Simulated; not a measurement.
Fm+, configuration [Rn] 5f13 (not the ground configuration). Method: Dirac Kohn-Sham, PBE, spin-unpolarised, spherical densities, point nucleus; open shells fill j = l - 1/2 first; computed with a radial shooting solver on a logarithmic mesh with Libxc functionals.

Normalised radial functions P(r) = r R(r) (large component), r in bohr:

| r | 6s1/2 | 6p3/2 |
|---|---|---|
| 0.00191 | 0.1222 | 0.0049 |
| 0.002966 | 0.1411 | 0.0106 |
| 0.004642 | 0.1459 | 0.0224 |
| 0.007208 | 0.1190 | 0.0443 |
| 0.01128 | 0.0394 | 0.0819 |
| 0.01752 | -0.0901 | 0.1304 |
| 0.02742 | -0.2064 | 0.1616 |
| 0.04257 | -0.1525 | 0.1055 |
| 0.06663 | 0.1426 | -0.0840 |
| 0.1035 | 0.2864 | -0.2197 |
| 0.1619 | -0.1742 | 0.0305 |
| 0.2514 | -0.3448 | 0.3051 |
| 0.3935 | 0.4603 | -0.1549 |
| 0.6111 | 0.2256 | -0.4016 |
| 0.9564 | -0.9412 | 0.4063 |
| 1.485 | -0.8661 | 0.8857 |
| 2.324 | -0.2457 | 0.5514 |
| 3.609 | -0.0224 | 0.1508 |
| 5.649 | -0.0004 | 0.0141 |

6s1/2: eigenvalue -61.754 eV, 5 radial nodes at r = 0.0131, 0.0551, 0.142, 0.311, 0.663 bohr, <r> = 1.26 bohr, 90 % of the charge inside 1.81 bohr. 6p3/2: eigenvalue -24.778 eV, 4 radial nodes at r = 0.0561, 0.157, 0.355, 0.790 bohr, <r> = 1.73 bohr, 90 % of the charge inside 2.55 bohr.

The calculation behind this took 0.17 s of wall time on one thread (processor not recorded).
